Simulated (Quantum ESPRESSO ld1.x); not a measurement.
ld1.x (Quantum ESPRESSO 7.5) input

```
 &input
    atom='Am',
    iswitch=1,
    rel=1,
    lsd=1,
    dft='SLA-VWN',
    config='[Kr] 4d10 4f14 5s2 5p2 6s0 5d0',
    verbosity='high',
    prefix='ld1',
    max_out_wfc=37,
    file_charge='ld1.rho',
 /
```

It prints:

```
     Program LD1 v.7.5 starts

     --------------------------- All-electron run ----------------------------

     scalar relativistic calculation

     atomic number is 95.00
     dft =SLA-VWN   lsd =1 sic =0 latt =0  beta=0.20 tr2=1.0E-14
     Exchange-correlation= SLA-VWN
                           (   1   2   0   0   0   0   0)
     mesh =2145 r(mesh) =  99.29777 a.u. xmin = -8.00 dx = 0.00800
     1 Ry =  13.60569312 eV, c = 137.03599908

     n l     nl                  e(Ry)          e(Ha)          e(eV)
     1 0     1S 1( 1.00)   -9297.267134872   -4648.633567436-126495.7635196
     2 0     2S 1( 1.00)   -1814.434618168    -907.217309084 -24686.6406065
     2 1     2P 1( 3.00)   -1500.944921290    -750.472460645 -20421.3959936
     3 0     3S 1( 1.00)    -511.324984368    -255.662492184  -6956.9308234
     3 1     3P 1( 3.00)    -424.975281375    -212.487640687  -5782.0832632
     4 0     4S 1( 1.00)    -179.173341421     -89.586670711  -2437.7774992
     4 1     4P 1( 3.00)    -150.719879071     -75.359939535  -2050.6484222
     3 2     3D 1( 5.00)    -354.302490051    -177.151245025  -4820.5309523
     4 2     4D 1( 5.00)    -123.654574443     -61.827287222  -1682.4061931
     4 3     4F 1( 7.00)     -95.629182656     -47.814591328  -1301.1013128
     5 0     5S 1( 1.00)     -84.422537677     -42.211268838  -1148.6271403
     5 1     5P 1( 2.00)     -74.037251917     -37.018625959  -1007.3281293
     6 0     6S 1( 0.00)     -49.558582324     -24.779291162   -674.2788627
     5 2     5D 1( 0.00)     -63.298337632     -31.649168816   -861.2177570
     1 0     1S 2( 1.00)   -9297.208466210   -4648.604233105-126494.9652918
     2 0     2S 2( 1.00)   -1814.399812229    -907.199906115 -24686.1670476
     2 1     2P 2( 3.00)   -1500.898570083    -750.449285041 -20420.7653533
     3 0     3S 2( 1.00)    -511.287033769    -255.643516885  -6956.4144792
     3 1     3P 2( 3.00)    -424.934472628    -212.467236314  -5781.5280320
     4 0     4S 2( 1.00)    -179.110802948     -89.555401474  -2436.9266199
     4 1     4P 2( 3.00)    -150.648792366     -75.324396183  -2049.6812383
     3 2     3D 2( 5.00)    -354.263461202    -177.131730601  -4819.9999378
     4 2     4D 2( 5.00)    -123.574038940     -61.787019470  -1681.3104518
     4 3     4F 2( 7.00)     -95.546717387     -47.773358693  -1299.9793157
     5 0     5S 2( 1.00)     -84.064941283     -42.032470642  -1143.7617935
     5 1     5P 2( 0.00)     -73.647532638     -36.823766319  -1002.0257283
     6 0     6S 2( 0.00)     -49.322883859     -24.661441929   -671.0720217
     5 2     5D 2( 0.00)     -62.904510394     -31.452255197   -855.8594645

     final scf error:  2.8E-15 reached in  26 iterations

     Etot =  -59895.663216 Ry,  -29947.831608 Ha, -814922.013118 eV
     Total magnetization:    2.00 Bohr mag.

     Ekin =   71714.993942 Ry,   35857.496971 Ha,  975732.199890 eV
     Encl = -148405.725833 Ry,  -74202.862917 Ha,-2019162.763381 eV
     Eh   =   17693.922200 Ry,    8846.961100 Ha,  240738.075596 eV
     Exc  =    -898.853525 Ry,    -449.426762 Ha,  -12229.525222 eV

     normalization and overlap integrals

     s(1S/1S) =  1.000000  <r> =   0.0130  <r2> =    0.0002  r(max) =   0.0076
     s(1S/2S) = -0.058820
     s(1S/3S) = -0.025671
     s(1S/4S) = -0.013204
     s(1S/5S) = -0.007348
     s(1S/6S) = -0.004904
     s(2S/2S) =  1.000000  <r> =   0.0545  <r2> =    0.0035  r(max) =   0.0459
     s(2S/3S) = -0.017028
     s(2S/4S) = -0.008319
     s(2S/5S) = -0.004569
     s(2S/6S) = -0.003035
     s(2P/2P) =  1.000000  <r> =   0.0513  <r2> =    0.0032  r(max) =   0.0397
     s(2P/3P) = -0.012688
     s(2P/4P) = -0.005936
     s(2P/5P) = -0.003272
     s(3S/3S) =  1.000000  <r> =   0.1407  <r2> =    0.0227  r(max) =   0.1298
     s(3S/4S) = -0.006211
     s(3S/5S) = -0.003266
     s(3S/6S) = -0.002140
     s(3P/3P) =  1.000000  <r> =   0.1457  <r2> =    0.0246  r(max) =   0.1340
     s(3P/4P) = -0.005077
     s(3P/5P) = -0.002676
     s(4S/4S) =  1.000000  <r> =   0.3017  <r2> =    0.1026  r(max) =   0.2888
     s(4S/5S) = -0.002423
     s(4S/6S) = -0.001523
     s(4P/4P) =  1.000000  <r> =   0.3254  <r2> =    0.1200  r(max) =   0.3104
     s(4P/5P) = -0.002038
     s(3D/3D) =  1.000000  <r> =   0.1326  <r2> =    0.0205  r(max) =   0.1097
     s(3D/4D) = -0.003752
     s(3D/5D) = -0.001920
     s(4D/4D) =  1.000000  <r> =   0.3346  <r2> =    0.1284  r(max) =   0.3104
     s(4D/5D) = -0.001641
     s(4F/4F) =  1.000000  <r> =   0.3228  <r2> =    0.1205  r(max) =   0.2666
     s(5S/5S) =  1.000000  <r> =   0.5808  <r2> =    0.3756  r(max) =   0.5747
     s(5S/6S) = -0.001121
     s(5P/5P) =  1.000000  <r> =   0.6307  <r2> =    0.4440  r(max) =   0.6226
     s(6S/6S) =  1.000000  <r> =   0.9584  <r2> =    1.0212  r(max) =   0.9902
     s(5D/5D) =  1.000000  <r> =   0.6759  <r2> =    0.5133  r(max) =   0.6691
     s(1S/1S) =  1.000000  <r> =   0.0130  <r2> =    0.0002  r(max) =   0.0076
     s(1S/2S) = -0.058820
     s(1S/3S) = -0.025671
     s(1S/4S) = -0.013205
     s(1S/5S) = -0.007370
     s(1S/6S) = -0.004877
     s(2S/2S) =  1.000000  <r> =   0.0545  <r2> =    0.0035  r(max) =   0.0459
     s(2S/3S) = -0.017028
     s(2S/4S) = -0.008319
     s(2S/5S) = -0.004583
     s(2S/6S) = -0.003018
     s(2P/2P) =  1.000000  <r> =   0.0513  <r2> =    0.0032  r(max) =   0.0397
     s(2P/3P) = -0.012688
     s(2P/4P) = -0.005938
     s(2P/5P) = -0.003278
     s(3S/3S) =  1.000000  <r> =   0.1407  <r2> =    0.0227  r(max) =   0.1298
     s(3S/4S) = -0.006211
     s(3S/5S) = -0.003275
     s(3S/6S) = -0.002128
     s(3P/3P) =  1.000000  <r> =   0.1457  <r2> =    0.0246  r(max) =   0.1340
     s(3P/4P) = -0.005078
     s(3P/5P) = -0.002680
     s(4S/4S) =  1.000000  <r> =   0.3016  <r2> =    0.1026  r(max) =   0.2888
     s(4S/5S) = -0.002430
     s(4S/6S) = -0.001514
     s(4P/4P) =  1.000000  <r> =   0.3252  <r2> =    0.1199  r(max) =   0.3104
     s(4P/5P) = -0.002042
     s(3D/3D) =  1.000000  <r> =   0.1326  <r2> =    0.0205  r(max) =   0.1097
     s(3D/4D) = -0.003755
     s(3D/5D) = -0.001920
     s(4D/4D) =  1.000000  <r> =   0.3343  <r2> =    0.1282  r(max) =   0.3104
     s(4D/5D) = -0.001642
     s(4F/4F) =  1.000000  <r> =   0.3224  <r2> =    0.1201  r(max) =   0.2666
     s(5S/5S) =  1.000000  <r> =   0.5800  <r2> =    0.3746  r(max) =   0.5701
     s(5S/6S) = -0.001118
     s(5P/5P) =  1.000000  <r> =   0.6301  <r2> =    0.4434  r(max) =   0.6226
     s(6S/6S) =  1.000000  <r> =   0.9617  <r2> =    1.0278  r(max) =   0.9902
     s(5D/5D) =  1.000000  <r> =   0.6760  <r2> =    0.5136  r(max) =   0.6691

     ------------------------ End of All-electron run ------------------------
```

Run on one thread of a shared host, so times are rough (Intel(R) Xeon(R) Processor @ 2.60GHz): 0.94 s of CPU time, 0.97 s wall, 26 iterations on 2145 mesh points.
